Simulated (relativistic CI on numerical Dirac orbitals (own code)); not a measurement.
Computed by Dirac-Coulomb-Breit CI, KLI orbitals optimised for each configuration, a model potential for QED, unscaled Slater integrals (own radial code, finite nucleus).

The strongest absorption lines from the ground level of an ion, among the configurations computed and to levels below about 441 eV (vacuum wavelength in nm, gf): 3.0339 (4.2), 3.1434 (5.1), 4.7557 (5.1), 4.7848 (6.8), 5.0329 (4.2), 5.6848 (2), 5.7968 (2.3), 5.9152 (1.9).

Q: Which ion is it?
A. Ds XLI
B. Ds XXXIX
C. Lv XLVII
D. Nh XLIV

A: A. Ds XLI has 70 electrons and the ground level 5s²5p⁶5d² ³F2; the strongest line goes to 5s²5p⁶5d5f ³G°3. The pattern of lines fixes the number of electrons, and along that sequence the line energies rise steadily with the charge (about as its square where n changes within one kind of shell, about linearly where n is kept but much faster in heavy ions where fine structure, which grows about as Z⁴, sets the gap, and irregularly where shells cross), which fixes Z. Configurations outside the model, such as inner-shell arrays, can give stronger lines. At this charge energies of transitions that change n are usually good to better than 1 %, and those within a shell (Δn = 0) to a few per cent. Terms inside the open d or f shell come out 10 to 20 % too wide with unscaled integrals.

LS names give the leading component of a level, which can be under half, so a name can repeat, a term be missing and a line seem to break the LS rules.

The run behind this took 2.7 s (wall time) on one thread of Arm Neoverse N1. The host was shared, so the time is rough.
